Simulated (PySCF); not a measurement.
Al2(mu-NH2)2(H)4 (Al2H8N2), SMILES [AlH2][NH2].[AlH2][NH2] (of the two monomers; the molecule is their bridged dimer), neutral, multiplicity 1.

The structure is a stationary point at B3LYP-D3(BJ)/def2-SVP. The isomer is the one that the SMILES or the coordinates give; other isomers of the formula were not compared.

Two levels are set side by side: PBE/def2-TZVP (PySCF) and CAM-B3LYP/def2-TZVP (PySCF). Same geometry, gas phase. Differences are taken from unrounded values.

```tsv
quantity	CAM-B3LYP
orbital gap (eV)	9.97
highest occupied level (eV)	-9.41
lowest empty level (eV)	0.56
mean polarisability (bohr³)	67.5
```

**Question.** What does PBE give, and how far is it from CAM-B3LYP? (An estimate is asked for; the answer gives what the named calculation found.)

**Answer.** 
```tsv
quantity	PBE	PBE minus CAM-B3LYP
orbital gap (eV)	5.68	-4.29
highest occupied level (eV)	-6.70	2.71
lowest empty level (eV)	-1.02	-1.58
mean polarisability (bohr³)	71.7	4.2
```

Without exact exchange PBE keeps part of each electron's self-repulsion, which lifts occupied levels and narrows the gap. Loosely held outer electrons make PBE densities more polarisable. Differences between two approximate levels are no errors against the true value.

Rough cost on one machine, each run with all the roots and properties that it gave: CAM-B3LYP against PBE within a factor of 2.
